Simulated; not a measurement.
Relaxations of different proposals for one formula. HfF3Cl. Multiplicity 1 throughout.

Level of theory: PBE0/def2-TZVP with def2 ECPs, restricted.

```tsv
	start	first stationary point	final structure	point group	ΔE (kcal/mol)
A	trigonal monopyramidal, Cl at the apex	minimum	same bonds, tetrahedral	C3v	0.0
B	square planar, trans Cl/F, F/F	saddle of order 1 or more (C2v; square planar, trans Cl/F, F/F; against the end: Cl–Hf 2.38 against 2.34 Å; sorted bond angles differing by up to 70°)	same bonds, tetrahedral	C3v	0.0
C	tetrahedral	minimum	same bonds, tetrahedral	C3v	0.0
D	square pyramidal with the centre at the apex	minimum	same bonds, tetrahedral	C3v	0.0
E	square planar, trans Cl/F, F/F	saddle of order 1 or more (C2v; square planar, trans Cl/F, F/F; against the end: Cl–Hf 2.38 against 2.34 Å; sorted bond angles differing by up to 70°)	same bonds, tetrahedral	C3v	0.0
F	square pyramidal with the centre at the apex	minimum	same bonds, tetrahedral	C3v	0.0
G	seesaw, trans F/F	minimum	same bonds, tetrahedral	C3v	0.0
```

A symmetric start tends to keep its symmetry and may stop on a saddle point; such points were followed down their imaginary modes. ΔE is the electronic energy of the final structure above the lowest one found. Bonds are judged by distance (1.2 times the sum of covalent radii, 1.32 for bridging hydrogen, 1.5 where pieces are held stiffly; atoms across a flat four-ring of two O, N, S or halogen bridges, and doubly bridged s-block atoms, are not joined). A few starts can't show that the lowest structure is among them.
Spin–orbit coupling is left out, which matters for heavy atoms.
